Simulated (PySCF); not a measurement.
Isomers of C6H10Se. Method: PySCF 2.14.0, PBE0-D3(BJ)/def2-SVP geometry optimisation, gas phase. One conformer each; no zero-point energy, no entropy. No frequencies were run at this level. Point groups hold within 0.08 Å.

Problem. Order them by energy at this level, lowest first, and give relative energies in kcal/mol.
A. `[CH3:1][CH:2]=[C:3]=[C:4]([CH3:5])[Se:6][CH3:7]` with C3–C4–Se6–C7 -1°
B. Se(eta1-allyl)2, `C(=C)C[Se]CC=C`
C. `[CH2:1]=[C:2]([Se:3][CH3:4])[CH:5]1[CH2:6][CH2:7]1` with C1–C2–Se3–C4 -6°, C1–C2–C5–C6 -148°
D. `[CH:1]#[C:2][C@@H:3]([CH2:4][CH3:5])[CH2:6][SeH:7]` with C2–C3–C4–C5 -61°, C2–C3–C6–Se7 61°, C3–C6–Se7–H 71°

Solution. C (0.0), A (3.7), B (4.3), D (13.7).

As drawn, the lowest has a three-membered ring and a C=C bond outside aromatic rings, which the highest lacks; the highest has a C≡C bond, which the lowest lacks. Neighbours under 2.5 kcal/mol apart (CC=C=C(C)[Se]C and C=CC[Se]CC=C) can change places with a better method, another conformer or zero-point energy.

```tsv
SMILES	E (Eh)	E rel (kcal/mol)	dipole (D)	point group	A, B, C (MHz)
C=C([Se]C)C1CC1	-2635.13884	0.0	0.62	near Cs	3287, 1309, 1019
CC=C=C(C)[Se]C	-2635.13286	3.7	1.33	C1	2665, 1058, 799.3
C=CC[Se]CC=C	-2635.13202	4.3	1.41	C2	8046, 736.0, 710.4
C#C[C@@H](CC)C[SeH]	-2635.11704	13.7	1.72	C1	3298, 795.5, 673.4
```

Run times: 4 timed runs behind this (PBE0-D3(BJ)/def2-SVP geometry optimisation; inputs of 17 atoms) took 70 s to 6 min of wall time each, on one thread of various Arm Neoverse and Intel Xeon processors (where recorded). Some hosts were shared, so the times are rough.
